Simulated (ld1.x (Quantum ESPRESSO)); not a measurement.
**Plane-wave convergence, TM potential for caesium (Cs)**

| Property | Result |
| --- | --- |
| Element | caesium |
| Generator | ld1.x (Quantum ESPRESSO) 7.5 |
| Type | norm-conserving Troullier–Martins (Kleinman–Bylander form) |
| Functional | LDA (PZ) |
| Relativity | scalar-relativistic |
| Frozen core | [Kr] 4d10 |
| Valence charge | 9 |
| Reference configuration | 5s2 5p6 5d0 6s0.5 6p0.5 |
| Partial waves | 5s (bound): rc 2.80 bohr; 5p (bound): rc 2.25 bohr; 4f channel at 0.2 Ry: rc 4.40 bohr; 5d (bound, empty): rc 4.20 bohr |
| Local potential | the d channel |
| Core correction | a·sin(br)/r model core inside 2.10 bohr |

Occupied shells without a wave of their own: 6p, 6s. They enter only through the test configuration that unscreens the potential, and ld1.x also counts them in the model core charge.

The pseudo-atom Hamiltonian at the reference potential is diagonalised in spherical Bessel functions j_l(qr) that vanish at 20 bohr, with q² up to the cutoff. All-electron valence levels (Ry): 5s -2.0250, 6s -0.1881, 5p -1.0471, 6p -0.0798, 5d -0.0639.

Problem. How do the lowest levels (Ry) of each channel move with the cutoff, and are there ghosts?

Solution.

```
cutoff (Ry)     s #1     s #2     s #3     p #1     p #2    p #3    f #1     d #1    d #2  Σ f·Δε (mRy)
          8  -2.0154  -0.2839  -0.0437  -1.0293  -0.0789  0.0363  0.0560  -0.0643  0.0294         137.1
         12  -2.0245  -0.2876  -0.0452  -1.0343  -0.0790  0.0362  0.0560  -0.0644  0.0293          86.6
         18  -2.0251  -0.2879  -0.0453  -1.0459  -0.0795  0.0358  0.0560  -0.0644  0.0293          15.4
         30  -2.0259  -0.2882  -0.0454  -1.0476  -0.0795  0.0358  0.0560  -0.0644  0.0293           3.3
         40  -2.0259  -0.2882  -0.0454  -1.0481  -0.0795  0.0358  0.0560  -0.0644  0.0293           0.5
         50  -2.0259  -0.2882  -0.0454  -1.0482  -0.0796  0.0358  0.0560  -0.0644  0.0293           0.1
        400  -2.0259  -0.2882  -0.0454  -1.0482  -0.0796  0.0358  0.0560  -0.0644  0.0293           0.0
```

Result: no extra level below or beside the all-electron valence levels (s, p, f, d tested); 10 mRy is reached at 21 Ry and 1 mRy at 40 Ry.

The potential misses its own reference levels by up to 1.4 eV, so it is not fit for use. ld1.x takes every shell without a wave as core, so the model core holds the 6p, 6s electrons as well and exchange and correlation see them twice. This cancels in the reference configuration, but the file is broken for other ones, and its errors say nothing about a proper core correction. 2 of 9 tests not solved or not reliable.

Time and hardware: the run behind this needed 2.6 s of wall time on one thread (processor not recorded).
